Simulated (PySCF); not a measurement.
Al(H)2(Cl)(HOMe) (CH6AlClO), SMILES CO.[AlH2][Cl] (of its parts, which are bonded in the computed structure), neutral, multiplicity 1.

Geometry: PBE0-D3(BJ)/def2-SVP.

All values below come from PBE0-D3(BJ)/def2-SVP (PySCF).

Frequencies are harmonic and unscaled.

```
mode  ν (cm⁻¹)  IR (km/mol)  Raman (Å⁴/amu)  depolarisation    moving atoms (share of kinetic energy)
----  --------  -----------  --------------  --------------  ----------------------------------------
1           64          2.3             0.8            0.74  H 32 %, O 26 %, C 20 %, Al 12 %, Cl 11 %
2           89         14.4             0.4            0.75                            H 77 %, C 12 %
3          144          3.6             0.5            0.74           H 30 %, Cl 24 %, C 22 %, O 17 %
4          234          6.0             1.1            0.75           H 42 %, O 31 %, Al 12 %, Cl 8 %
5          331         91.9             1.7            0.71                   H 64 %, O 14 %, Al 13 %
6          411         16.4             1.4            0.34                   O 37 %, H 30 %, Al 28 %
7          491         35.7             7.8            0.30                  Al 41 %, Cl 38 %, H 20 %
8          514         16.4            10.5            0.74                            H 78 %, Al 9 %
9          530        101.4             6.8            0.73                           H 76 %, Al 16 %
10         715        405.4             9.0            0.75                            H 89 %, Al 9 %
11         788        305.2            12.9            0.75                                    H 94 %
12        1068         25.9            10.2            0.33                    C 40 %, H 33 %, O 27 %
13        1109        116.9             1.7            0.75                    H 67 %, O 19 %, C 15 %
14        1178          0.9             2.3            0.70                            H 78 %, C 17 %
15        1352         43.4             1.2            0.73                    H 74 %, C 14 %, O 12 %
16        1459          0.6            10.3            0.68                             H 91 %, C 9 %
17        1477          8.1            13.2            0.73                                    H 95 %
18        1481          8.1            14.0            0.72                                    H 96 %
19        1915        290.4            52.5            0.41                                    H 95 %
20        1921        153.7           192.4            0.08                                    H 98 %
21        3071         28.1           122.5            0.03                                    H 97 %
22        3182          8.9            65.6            0.71                            H 90 %, C 10 %
23        3209          0.3            31.4            0.74                            H 90 %, C 10 %
24        3874        139.5            63.0            0.21                                    H 94 %
```
